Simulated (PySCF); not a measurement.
Here is a job for PySCF on aminohydroxygermane, a germane derivative run as a singlet, with one Ge–H bond (to the second hydrogen listed) stretched far beyond its equilibrium length.
```python
from pyscf import gto, scf, mcscf, mp
import numpy

mol = gto.M(
    atom='''
Ge   -0.22886294   -0.24881406    0.06256490
N     1.53218929   -0.51172173   -0.18667527
O    -0.55030496    1.47563485   -0.07070189
H    -0.59523862   -0.71190260    1.44232860
H    -2.03644082   -1.98888956   -2.52177183
H     1.88681255   -0.26139739   -1.09995179
H     2.13928287   -0.09041515    0.50356533
H    -1.44810770    1.77658370    0.03856520
''',
    basis='6-31g',
    verbose=3,
)

mf = scf.RHF(mol)
mf.kernel()
mc = mcscf.CASSCF(mf, 4, 4)
mc.fix_spin_(ss=0.0)
noons, natorbs = mcscf.addons.make_natural_orbitals(mp.MP2(mf).run())
mc.kernel(natorbs)
occ = numpy.linalg.eigvalsh(mc.fcisolver.make_rdm1(mc.ci, mc.ncas, mc.nelecas))[::-1]
ss = mc.fcisolver.spin_square(mc.ci, mc.ncas, mc.nelecas)[0]
print('natural occupations', occ.round(4), ' <S^2>', round(ss, 4))
```

**Question.** Estimate the total energy that PySCF with CASSCF(4,4)/6-31G returns for this input.

**Answer.** -2207.1227 Eh

**Question.** What is the computed nuclear repulsion energy (CASSCF(4,4)/6-31G)?

**Answer.** 212.0939 Eh

**Question.** Give the number of basis functions at the level CASSCF(4,4)/6-31G.

**Answer.** 55

**Question.** Give the Mulliken (on the basis functions themselves) charges in atom order from the RHF/6-31G reference that precedes the CASSCF step. (A single closed-shell determinant describes a bond stretched this far poorly.)

**Answer.** Ge1 1.09, N2 -1.07, O3 -0.91, H4 -0.12, H5 -0.17, H6 0.37, H7 0.37, H8 0.45

**Question.** What is the dipole moment of the same RHF/6-31G reference, before the CASSCF step?

**Answer.** 3.76 D
